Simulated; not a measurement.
All-electron atom: the protactinium ion Pa48+ in [Kr] 4d7 (the NIST ground configuration). All-electron calculation, scalar-relativistic Kohn-Sham, PBE, spin-unpolarised, spherical densities, point nucleus. Program: a radial shooting solver on a logarithmic mesh with Libxc functionals.

Radial electron density D(r) = 4 pi r^2 rho(r):

r (bohr)  D(r) (e/bohr)
0.001952          47.88
0.002218          55.15
0.002521          63.10
0.002865          71.65
0.003256          80.66
0.003701          89.91
0.004173          98.56
0.004743          107.4
0.00539           115.5
0.006127          122.3
0.006963          127.4
0.007914          130.4
0.008995          131.0
0.01014           129.6
0.01153           126.3
0.0131            122.0
0.01489           117.8
0.01692           115.4
0.01923           116.3
0.02169           121.1
0.02465           130.8
0.02801           144.2
0.03184           158.8
0.03618           171.2
0.04113           177.7
0.04637           176.4
0.0527            167.5
0.0599            154.3
0.06808           142.7
0.07737           138.6
0.08794           144.1
0.09915           154.7
0.1127            163.3
0.1281            159.9
0.1456            140.6
0.1654            111.0
0.188             83.20
0.2137            67.93
0.241             66.43
0.2739            70.57
0.3113            69.57
0.3538            58.04
0.4021            39.45
0.457             21.42
0.5152            9.708
0.5856            3.241
0.6656           0.8119
0.7564           0.1475
0.8597          0.01874
0.9771         0.001594
1.102         0.0001052

D(r) has 4 maxima, at r = 0.00878, 0.0428, 0.117, 0.290 bohr, and minima at 0.0176, 0.0768, 0.230 bohr, inside which lie 1.85, 10.93, 29.13 electrons.

The run behind this took 0.21 s (wall time) on one thread (processor not recorded).
